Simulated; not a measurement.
C₁₀H₁₃Rh⁻, that is RhCp(isoprene) with one electron more, relaxed as a doublet with UKS PBE-D4/def2-SVP, starting from the PBE-D4/def2-SVP geometry of the neutral singlet. Force threshold 0.03 eV/Å.

In the def2 sets Rh takes a core potential; there is no spin–orbit coupling. The highest occupied level of the relaxed charge -1 doublet lies above zero (up to 2.55 eV). By energy differences it is unbound by 0.53 eV (each at its own geometry, against the charge 0 singlet, at PBE0-D4/def2-TZVP) and held by the finite basis.

Start:

Cartesian coordinates in Å:
```
Rh -0.1100 -0.4073 -0.1121
C 1.6764 -1.0968 1.0834
C 1.4767 -1.9641 -0.0580
C 0.2055 -2.6019 0.0824
C -0.3969 -2.1079 1.3027
C 0.5297 -1.2101 1.9327
H 2.5683 -0.4880 1.2753
H 2.1867 -2.1151 -0.8800
H -0.2338 -3.3330 -0.6062
H -1.3722 -2.4119 1.7023
H 0.3766 -0.6907 2.8862
C 0.4466 0.9643 -1.6446
C -0.2552 1.6509 -0.5837
C 0.3446 2.7680 0.2270
C -1.5612 1.1092 -0.2808
C -1.9893 -0.0311 -1.0484
H 1.5203 1.1912 -1.7592
H -0.0604 2.7903 1.2589
H 1.4470 2.6713 0.2837
H 0.1239 3.7504 -0.2455
H -2.1131 1.4779 0.6005
H -2.8605 -0.5951 -0.6764
H -0.0619 0.7189 -2.5927
H -1.8877 -0.0392 -2.1474
```

```
step  energy (eV)  largest force component (eV/Å)  SCF passes
   1  -13569.7159                           1.106          30
   2  -13570.0730                           0.463          33
   3  -13570.1676                           0.352          29
   4  -13570.1688                           0.626          30
   5  -13570.2029                           0.054          29
   6  -13570.2036                           0.037          25
   7  -13570.2040                           0.016          25
```

Force components are those of the run's own axes.

End:

Cartesian coordinates in Å:
```
Rh -0.127 -0.398 -0.150
C 1.760 -1.210 1.198
C 1.560 -2.053 0.061
C 0.268 -2.672 0.181
C -0.325 -2.224 1.411
C 0.571 -1.277 2.003
H 2.642 -0.586 1.395
H 2.275 -2.216 -0.756
H -0.152 -3.418 -0.506
H -1.310 -2.517 1.798
H 0.410 -0.750 2.954
C 0.426 1.138 -1.800
C -0.261 1.657 -0.662
C 0.338 2.737 0.209
C -1.586 1.130 -0.351
C -2.162 0.102 -1.148
H 1.470 1.461 -1.967
H -0.010 2.645 1.261
H 1.446 2.672 0.212
H 0.067 3.761 -0.147
H -2.098 1.510 0.553
H -3.102 -0.365 -0.808
H -0.116 0.819 -2.706
H -1.982 0.052 -2.235
```

By distances, no bond broke or formed. The bond that changes most is Rh1–C2, from 2.26 to 2.46 Å (atoms count from 1).

No frequencies were taken in this run, so the end may be a saddle point.

Run time 14 s (2 threads of AMD EPYC 7R13 on a shared host and a share (18 GiB) of an NVIDIA H100 80GB HBM3), peak host memory 0.93 GiB.
